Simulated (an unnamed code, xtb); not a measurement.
# Two isomers of C3H2F4

Structure X: `C=C(F)C(F)(F)F`, a singlet. Structure Y: `F/C=C/C(F)(F)F`, a singlet. Both are isolated molecules in the gas phase, relaxed with PBE0-D3(BJ)/def2-SVP.

X (Å):

```xyz
9

C     0.0757   -1.5147    1.2830
C    -0.5386   -0.4521    0.7849
C    -1.2890    0.5798    1.5860
F    -0.5651   -0.1662   -0.5097
F    -2.5625    0.6425    1.1999
F    -1.2594    0.2904    2.8838
F    -0.7570    1.7890    1.4143
H     0.0624   -1.6962    2.3566
H     0.5954   -2.2095    0.6217
```

Y (Å):

```xyz
9

C    -0.0045   -0.6446    0.1653
C    -0.5565   -0.8735    1.3515
C    -1.2630    0.1980    2.1051
F     0.6234   -1.5871   -0.5101
F    -2.5381   -0.1311    2.3349
F    -1.2604    1.3635    1.4486
F    -0.6954    0.4070    3.2972
H    -0.0195    0.3215   -0.3472
H    -0.5124   -1.8592    1.8190
```

Runs give these differences E(Y) − E(X): GFN2-xTB −0.209 eV; HF/STO-3G −0.070 eV (at GFN2-xTB geometries); r2SCAN-D4/def2-SVP −0.077 eV (at GFN2-xTB geometries).

Problem. Estimate E(Y) − E(X) at the level CCSD(T)/def2-SVP + ΔMP2/def2-TZVPP.

Solution. Calculated at CCSD(T)/def2-SVP + ΔMP2/def2-TZVPP: E(Y) − E(X) = −0.067 eV, so structure Y lies lower.

How the difference moves with the method:

| level | geometry | E(Y) − E(X) (eV) | departure from the last row (eV) | job, with rough time for the two |
| --- | --- | --- | --- | --- |
| GFN2-xTB | GFN2-xTB | −0.209 | −0.142 | optimisation |
| HF/STO-3G | GFN2-xTB | −0.070 | −0.003 | single point, 2.3 s |
| r2SCAN-D4/def2-SVP | GFN2-xTB | −0.077 | −0.010 | single point, 11 s |
| PBE0-D3(BJ)/def2-SVP | PBE0-D3(BJ)/def2-SVP | −0.086 | −0.019 | optimisation, 92 s |
| HF/def2-SVP | PBE0-D3(BJ)/def2-SVP | −0.110 | −0.042 | part of the CCSD(T) run |
| MP2/def2-SVP | PBE0-D3(BJ)/def2-SVP | −0.085 | −0.018 | part of the CCSD(T) run |
| CCSD(T)/def2-SVP | PBE0-D3(BJ)/def2-SVP | −0.071 | −0.003 | single point |
| CCSD(T)/def2-SVP + ΔMP2/def2-TZVPP | PBE0-D3(BJ)/def2-SVP | −0.067 |  | single point, 2.6 min |

As drawn, both hold the same kinds of bond in the same numbers.

The levels shown agree on the order. The largest departure from CCSD(T)/def2-SVP + ΔMP2/def2-TZVPP is that of GFN2-xTB, 0.142 eV. The last row adds to CCSD(T) the change of the MP2 difference between the two basis sets, here +0.003 eV.

With harmonic frequencies from PBE0-D3(BJ)/def2-SVP (ideal gas, rigid rotor, one conformer each, 298.15 K, 1 atm): the zero-point term adds +0.011 eV; ΔH is −0.055 and ΔG −0.061 eV.

The correlated steps freeze 7 core orbitals. Codes used: unnamed code, xtb 6.7.1; the last row on 2 threads of AMD EPYC (Zen 3) on a shared host.
